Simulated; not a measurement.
# Molecular dynamics of GaH6O2P

The input (input.yaml):

```yaml
crystal:
  periodic: [false, false, false]
  atoms:
    - { symbol: Ga, position_ang: [-0.4895, 0.5678, -0.0914] }
    - { symbol: H, position_ang: [1.4505, 0.6422, 0.4744] }
    - { symbol: O, position_ang: [-0.4059, 1.0111, -1.7849] }
    - { symbol: O, position_ang: [-1.6633, 1.4341, 0.8848] }
    - { symbol: H, position_ang: [1.7737, -0.2403, 0.739] }
    - { symbol: P, position_ang: [0.7262, -1.7227, 0.548] }
    - { symbol: H, position_ang: [-0.9139, 1.7218, -2.1729] }
    - { symbol: H, position_ang: [-1.9339, 1.3067, 1.7895] }
    - { symbol: H, position_ang: [0.2389, -3.0335, 0.3685] }
    - { symbol: H, position_ang: [1.2173, -1.6872, -0.7552] }
magnetization:
  spin_polarized: true
basis:
  gaussian: { orbitals: def2-SVP }
hamiltonian:
  xc: pbe
md:
  timestep: 0.5
  n_steps: 150
  ensemble: nve
  temperature: 1000.0
  initial_velocities: maxwell_boltzmann
  seed: 950058
```

Run as:

```bash
$ dft run input.yaml --threads 2 --pin off --max-ram 3072MiB --backend cpu --events-out ev --progress --plain --runs-dir out
```

It starts from a rough guess of a transition structure, not a stationary point.

Output, in part (one step line in 3, the closing report, with atoms numbered from 0):

```
md step     0: t =     0.00 fs  T =  1000.0 K  F+E_penalty+E_count = -65828.26885618 eV  E_kin = 1.034080 eV  conserved = -65827.23477619 eV  (32 SCF iters)
md step     3: t =     1.50 fs  T =  1077.4 K  F+E_penalty+E_count = -65828.34689117 eV  E_kin = 1.114083 eV  conserved = -65827.23280826 eV  (29 SCF iters)
md step     6: t =     3.00 fs  T =  1056.5 K  F+E_penalty+E_count = -65828.32498480 eV  E_kin = 1.092456 eV  conserved = -65827.23252912 eV  (29 SCF iters)
md step     9: t =     4.50 fs  T =  1187.7 K  F+E_penalty+E_count = -65828.45908560 eV  E_kin = 1.228126 eV  conserved = -65827.23095984 eV  (28 SCF iters)
md step    12: t =     6.00 fs  T =  1409.0 K  F+E_penalty+E_count = -65828.69450068 eV  E_kin = 1.457034 eV  conserved = -65827.23746642 eV  (28 SCF iters)
md step    15: t =     7.50 fs  T =  1290.0 K  F+E_penalty+E_count = -65828.56318522 eV  E_kin = 1.333996 eV  conserved = -65827.22918970 eV  (30 SCF iters)
md step    18: t =     9.00 fs  T =  1466.7 K  F+E_penalty+E_count = -65828.74977017 eV  E_kin = 1.516642 eV  conserved = -65827.23312809 eV  (30 SCF iters)
md step    21: t =    10.50 fs  T =  1644.2 K  F+E_penalty+E_count = -65828.93443977 eV  E_kin = 1.700228 eV  conserved = -65827.23421129 eV  (34 SCF iters)
md step    24: t =    12.00 fs  T =  1646.7 K  F+E_penalty+E_count = -65828.93371619 eV  E_kin = 1.702862 eV  conserved = -65827.23085426 eV  (27 SCF iters)
md step    27: t =    13.50 fs  T =  1972.6 K  F+E_penalty+E_count = -65829.27528805 eV  E_kin = 2.039819 eV  conserved = -65827.23546899 eV  (29 SCF iters)
md step    30: t =    15.00 fs  T =  2170.1 K  F+E_penalty+E_count = -65829.48055185 eV  E_kin = 2.244025 eV  conserved = -65827.23652647 eV  (29 SCF iters)
md step    33: t =    16.50 fs  T =  2010.8 K  F+E_penalty+E_count = -65829.30740112 eV  E_kin = 2.079302 eV  conserved = -65827.22809862 eV  (29 SCF iters)
md step    36: t =    18.00 fs  T =  2262.8 K  F+E_penalty+E_count = -65829.57523003 eV  E_kin = 2.339931 eV  conserved = -65827.23529896 eV  (30 SCF iters)
md step    39: t =    19.50 fs  T =  2226.3 K  F+E_penalty+E_count = -65829.53925345 eV  E_kin = 2.302132 eV  conserved = -65827.23712133 eV  (30 SCF iters)
md step    42: t =    21.00 fs  T =  1961.1 K  F+E_penalty+E_count = -65829.25606353 eV  E_kin = 2.027976 eV  conserved = -65827.22808728 eV  (29 SCF iters)
md step    45: t =    22.50 fs  T =  2104.7 K  F+E_penalty+E_count = -65829.41364026 eV  E_kin = 2.176439 eV  conserved = -65827.23720164 eV  (33 SCF iters)
md step    48: t =    24.00 fs  T =  1850.9 K  F+E_penalty+E_count = -65829.14662732 eV  E_kin = 1.913964 eV  conserved = -65827.23266297 eV  (30 SCF iters)
md step    51: t =    25.50 fs  T =  1687.4 K  F+E_penalty+E_count = -65828.97346599 eV  E_kin = 1.744943 eV  conserved = -65827.22852339 eV  (31 SCF iters)
md step    54: t =    27.00 fs  T =  1903.9 K  F+E_penalty+E_count = -65829.20842392 eV  E_kin = 1.968740 eV  conserved = -65827.23968388 eV  (29 SCF iters)
md step    57: t =    28.50 fs  T =  1658.1 K  F+E_penalty+E_count = -65828.94309149 eV  E_kin = 1.714602 eV  conserved = -65827.22848955 eV  (30 SCF iters)
md step    60: t =    30.00 fs  T =  1666.3 K  F+E_penalty+E_count = -65828.95957302 eV  E_kin = 1.723067 eV  conserved = -65827.23650598 eV  (29 SCF iters)
md step    63: t =    31.50 fs  T =  1516.0 K  F+E_penalty+E_count = -65828.79964914 eV  E_kin = 1.567640 eV  conserved = -65827.23200891 eV  (30 SCF iters)
md step    66: t =    33.00 fs  T =  1407.0 K  F+E_penalty+E_count = -65828.68689134 eV  E_kin = 1.454915 eV  conserved = -65827.23197668 eV  (30 SCF iters)
md step    69: t =    34.50 fs  T =  1484.5 K  F+E_penalty+E_count = -65828.76765075 eV  E_kin = 1.535067 eV  conserved = -65827.23258341 eV  (29 SCF iters)
md step    72: t =    36.00 fs  T =  1599.6 K  F+E_penalty+E_count = -65828.88744465 eV  E_kin = 1.654080 eV  conserved = -65827.23336482 eV  (29 SCF iters)
md step    75: t =    37.50 fs  T =  1744.7 K  F+E_penalty+E_count = -65829.04160068 eV  E_kin = 1.804114 eV  conserved = -65827.23748637 eV  (30 SCF iters)
md step    78: t =    39.00 fs  T =  1627.3 K  F+E_penalty+E_count = -65828.91490141 eV  E_kin = 1.682793 eV  conserved = -65827.23210803 eV  (29 SCF iters)
md step    81: t =    40.50 fs  T =  1540.5 K  F+E_penalty+E_count = -65828.82340342 eV  E_kin = 1.592990 eV  conserved = -65827.23041386 eV  (29 SCF iters)
md step    84: t =    42.00 fs  T =  1687.0 K  F+E_penalty+E_count = -65828.98081656 eV  E_kin = 1.744540 eV  conserved = -65827.23627659 eV  (28 SCF iters)
md step    87: t =    43.50 fs  T =  1570.3 K  F+E_penalty+E_count = -65828.85542323 eV  E_kin = 1.623849 eV  conserved = -65827.23157422 eV  (29 SCF iters)
md step    90: t =    45.00 fs  T =  1750.2 K  F+E_penalty+E_count = -65829.04523020 eV  E_kin = 1.809875 eV  conserved = -65827.23535472 eV  (29 SCF iters)
md step    93: t =    46.50 fs  T =  1847.7 K  F+E_penalty+E_count = -65829.14704655 eV  E_kin = 1.910714 eV  conserved = -65827.23633265 eV  (28 SCF iters)
md step    96: t =    48.00 fs  T =  1559.8 K  F+E_penalty+E_count = -65828.84188468 eV  E_kin = 1.612916 eV  conserved = -65827.22896909 eV  (28 SCF iters)
md step    99: t =    49.50 fs  T =  1664.2 K  F+E_penalty+E_count = -65828.95356941 eV  E_kin = 1.720921 eV  conserved = -65827.23264873 eV  (29 SCF iters)
md step   102: t =    51.00 fs  T =  1723.1 K  F+E_penalty+E_count = -65829.02052860 eV  E_kin = 1.781786 eV  conserved = -65827.23874308 eV  (29 SCF iters)
md step   105: t =    52.50 fs  T =  1515.1 K  F+E_penalty+E_count = -65828.79355111 eV  E_kin = 1.566749 eV  conserved = -65827.22680238 eV  (28 SCF iters)
md step   108: t =    54.00 fs  T =  1760.0 K  F+E_penalty+E_count = -65829.06022480 eV  E_kin = 1.820023 eV  conserved = -65827.24020170 eV  (30 SCF iters)
md step   111: t =    55.50 fs  T =  1419.5 K  F+E_penalty+E_count = -65828.69789435 eV  E_kin = 1.467889 eV  conserved = -65827.23000533 eV  (29 SCF iters)
md step   114: t =    57.00 fs  T =  1339.8 K  F+E_penalty+E_count = -65828.61414334 eV  E_kin = 1.385439 eV  conserved = -65827.22870448 eV  (29 SCF iters)
md step   117: t =    58.50 fs  T =  1681.2 K  F+E_penalty+E_count = -65828.97673961 eV  E_kin = 1.738451 eV  conserved = -65827.23828866 eV  (29 SCF iters)
md step   120: t =    60.00 fs  T =  1594.1 K  F+E_penalty+E_count = -65828.87822924 eV  E_kin = 1.648420 eV  conserved = -65827.22980955 eV  (29 SCF iters)
md step   123: t =    61.50 fs  T =  1712.6 K  F+E_penalty+E_count = -65829.00760328 eV  E_kin = 1.770924 eV  conserved = -65827.23667925 eV  (28 SCF iters)
md step   126: t =    63.00 fs  T =  1653.4 K  F+E_penalty+E_count = -65828.94367029 eV  E_kin = 1.709737 eV  conserved = -65827.23393286 eV  (30 SCF iters)
md step   129: t =    64.50 fs  T =  1490.3 K  F+E_penalty+E_count = -65828.77018505 eV  E_kin = 1.541080 eV  conserved = -65827.22910463 eV  (29 SCF iters)
md step   132: t =    66.00 fs  T =  1715.8 K  F+E_penalty+E_count = -65829.00914788 eV  E_kin = 1.774264 eV  conserved = -65827.23488419 eV  (29 SCF iters)
md step   135: t =    67.50 fs  T =  1762.7 K  F+E_penalty+E_count = -65829.05669650 eV  E_kin = 1.822782 eV  conserved = -65827.23391446 eV  (29 SCF iters)
md step   138: t =    69.00 fs  T =  1733.0 K  F+E_penalty+E_count = -65829.02929365 eV  E_kin = 1.792047 eV  conserved = -65827.23724702 eV  (31 SCF iters)
md step   141: t =    70.50 fs  T =  1547.4 K  F+E_penalty+E_count = -65828.83087728 eV  E_kin = 1.600134 eV  conserved = -65827.23074333 eV  (29 SCF iters)
md step   144: t =    72.00 fs  T =  1523.9 K  F+E_penalty+E_count = -65828.80777816 eV  E_kin = 1.575885 eV  conserved = -65827.23189281 eV  (30 SCF iters)
md step   147: t =    73.50 fs  T =  1671.2 K  F+E_penalty+E_count = -65828.96201316 eV  E_kin = 1.728147 eV  conserved = -65827.23386596 eV  (30 SCF iters)
md step   150: t =    75.00 fs  T =  1646.5 K  F+E_penalty+E_count = -65828.93735817 eV  E_kin = 1.702642 eV  conserved = -65827.23471594 eV  (32 SCF iters)
Total energy: -65828.93740898 eV, -2419.1688293235 hartree
Atom 0 at    -0.479790     0.392440    -0.259230 Å, force    -0.526121     1.180723    -0.674735 eV/Å
Atom 1 at     5.662397     4.085441     0.392659 Å, force    -0.122328    -0.509607    -2.284283 eV/Å
Atom 2 at    -0.439247     1.480069    -1.833299 Å, force     0.195467    -0.082722     1.299702 eV/Å
Atom 3 at    -1.527729     1.159463     1.115400 Å, force     1.956431    -2.754465     1.125135 eV/Å
Atom 4 at     5.699586     4.240044     1.085485 Å, force     0.122161     0.509485     2.284146 eV/Å
Atom 5 at     0.382546    -1.673523     0.777105 Å, force    -0.552783    -0.323700    -0.291805 eV/Å
Atom 6 at    -0.504455     2.471320    -1.659420 Å, force    -0.030371    -1.466504     0.163526 eV/Å
Atom 7 at    -1.176113     0.453028     1.836519 Å, force    -1.288827     2.182997    -1.575496 eV/Å
Atom 8 at    -0.834067    -2.509392     0.546203 Å, force     0.722760     0.630316    -0.006230 eV/Å
Atom 9 at     1.250875    -2.496741    -0.081246 Å, force    -0.476392     0.633478    -0.039959 eV/Å
Dipole moment:     0.230382    -0.258894     0.080268 e Å
```

The run went to its last step. The conserved energy stayed within 0.84 meV per atom of its start (net change 0.006 meV per atom), so the integration is sound. The kinetic energy rose, since the run started high on the potential surface and went downhill. It ends in pieces (GaH4O2P + H2), so much of that is their flight and rotation, not heat. A run of 0.075 ps of so small a system gives no equilibrium averages. The orbitals were unrestricted but ended closed-shell.

The planned step would form Ga1–P6, H2–H5 and break Ga1–H2, H5–P6. These pairs go: Ga1–P6 2.67 → 2.47 Å, H2–H5 0.98 → 0.71 Å, Ga1–H2 2.02 → 7.20 Å, H5–P6 1.83 → 7.96 Å. In the last frame they stand as after the step (other bonds may differ from the relaxed reactants and products). It ends as GaH4O2P + H2. Pairs count as bonded within 1.25 times the sum of covalent radii (0.12 Å more for H–H).

Last frame:

```xyz
10
Properties=species:S:1:pos:R:3
Ga -0.480 0.392 -0.259
H 5.662 4.085 0.393
O -0.439 1.480 -1.833
O -1.528 1.159 1.115
H 5.700 4.240 1.085
P 0.383 -1.673 0.777
H -0.504 2.471 -1.659
H -1.176 0.453 1.837
H -0.834 -2.509 0.546
H 1.251 -2.497 -0.081
```

Time of the run: 12 min on 2 threads of Arm Neoverse N1, with other jobs on the host, peak memory 0.19 GiB.
